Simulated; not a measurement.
Reactions of `SC[SiH]1CN1`.

Isolated molecules relaxed with PBE0-D4/def2-TZVP; ΔE leaves out vibrations. CBS: MP2 limit from def2 TZ/QZ plus the TZ coupled-cluster correction, frozen cores. This one scheme is used for every species. Functionals use def2-TZVPP. B3LYP here is the variant with VWN-RPA as its local correlation; programs differ in this. For Ga outer-core shells are correlated without core-valence functions, which leaves a few kJ/mol of doubt a bond. Scalar relativity is left out up to krypton. Each species was taken in one conformer, which may not be the lowest. Close contacts that the SMILES don't draw, and that count in the energies: S···Ga 2.67 Å in `[CH3][GaH][CH2]S`.

| reaction | CCSD(T)/CBS(def2) (kcal/mol) |
| --- | --- |
| `SC[SiH]1CN1` + HCl → `Cl[SiH]1CN1` + CH₃SH | ? |
| `SC[SiH]1CN1` + `[CH3][GaH2]` → `[CH3][GaH][CH2]S` + `C1N[SiH2]1` | -0.3 |
| `SC[SiH]1CN1` + `[NH2][AlH2]` → `[AlH2][NH]CS` + `C1N[SiH2]1` | 18.6 |
| `SC[SiH]1CN1` + NH₃ → `N[SiH]1CN1` + CH₃SH | -13.4 |

Task: Fill in the missing values. (Best estimate.)

Result: the program gave: `SC[SiH]1CN1` + HCl → `Cl[SiH]1CN1` + CH₃SH: -22.4 kcal/mol.

Largest T1 diagnostic: 0.012, for `C1N[SiH2]1`.

Wall-clock times of runs on species here (2 to 12 atoms): PBE0-D4/def2-TZVPP single point (11 runs), 0.2 to 3.7 s each; PBE0-D4/def2-TZVP vibrational analysis (10 runs), 1.5 s to 2.6 min each. They ran on 2 to 4 threads of various AMD EPYC, Arm Neoverse and Intel Xeon processors (where recorded). Some hosts were shared, and the program was a development build.
